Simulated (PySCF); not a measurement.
These are TPSSh-D3(BJ)/def2-TZVP // BP86-D3(BJ)/def2-SVP (PySCF 2.14.0) values and carry that method's errors. Gas-phase values, no solvent. One relaxed conformer stands for a flexible species; it need not be the lowest. 

Reference species: [Zn(OCH3)(SH)] (neutral, multiplicity 1).

```json
{
 "charge on the central atom (meta-Löwdin)": "1.19 e",
 "charge on the central atom (Mulliken)": "0.48 e",
 "mean_distance_from_the_central_atom_to_its_bonded_neighbours": "1.979 Å"
}
```

Changed species: [Zn(OCH3)(CH3)] (Y = CH3; the reference has Y = SH).

**Question.** What does the change do to the charge on the central atom (meta-Löwdin), charge on the central atom (Mulliken) and mean distance from the central atom to its bonded neighbours?

**Answer.** the charge on the central atom (meta-Löwdin) decreases by 0.05 e, to 1.14 e; the charge on the central atom (Mulliken) falls by 0.04 e, to 0.44 e; the mean distance from the central atom to its bonded neighbours decreases by 0.121 Å, to 1.858 Å.
